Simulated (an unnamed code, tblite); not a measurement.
Removing an electron: cyclo-(Cl2GeNMe)2 (C2H6Cl4Ge2N2). The state is a singlet with charge 0. Geometry: PBE-D4/def2-SVP. The unnamed code, gas phase; energy differences of separate SCF runs; the oxidised species was run as a doublet alone.

```xyz
16

Ge    0.3091    1.2975    0.0601
Cl    1.3408    2.4287   -1.4731
Cl   -0.1191    2.6974    1.6548
N     1.1517   -0.2947    0.4987
C     2.5669   -0.6238    0.4510
Ge   -0.3018   -1.2991   -0.0632
Cl   -1.3405   -2.4982    1.4098
Cl    0.1497   -2.6307   -1.7117
N    -1.1615    0.2935   -0.4289
C    -2.5744    0.6267   -0.4485
H     2.9879   -0.6445   -0.5794
H     3.1497    0.1105    1.0445
H     2.7425   -1.6174    0.9120
H    -3.1752   -0.1799    0.0227
H    -2.7699    1.5530    0.1325
H    -2.9558    0.7810   -1.4814
```

The xTB rows come from tblite. Single mean-field runs in def2-TZVP are fitted with def2-universal-jkfit.

```csv
level,−HOMO (eV),vertical IE (eV),−LUMO (eV),HOMO–LUMO gap (eV)
GFN1-xTB,10.27,12.70,6.61,3.66
PBE0-D4/def2-TZVP,7.49,9.02,2.02,5.47
ωB97M-V/def2-TZVP,9.79,9.31,0.03,9.76
```

Task: Estimate the rows for GFN2-xTB, PBE-D4/def2-TZVP.

Result: 
```tsv
level	−HOMO (eV)	vertical IE (eV)	−LUMO (eV)	HOMO–LUMO gap (eV)
GFN2-xTB	10.72	13.19	7.52	3.20
PBE-D4/def2-TZVP	6.09	8.63	2.95	3.14
```

Relaxing the oxidised species (PBE-D4/def2-SVP) changes its energy by -0.50 eV at PBE-D4/def2-TZVP, so the adiabatic ionisation energy to this nearest minimum is 8.12 eV. At PBE0-D4/def2-TZVP it is 8.46 eV.   Raw xTB energy differences between charge states are shifted by several eV; the methods need an empirical correction for them.

Time and hardware: timed runs behind this (inputs of 16 atoms), on AMD EPYC 7R13. Among them: wB97M-V/def2-TZVP single point in the unnamed code (2 runs), 7.5 to 10 s each on one NVIDIA H100 GPU, with 2 threads. The times give a sense of scale. The hosts and some GPUs were shared, and the unnamed code was a development build.
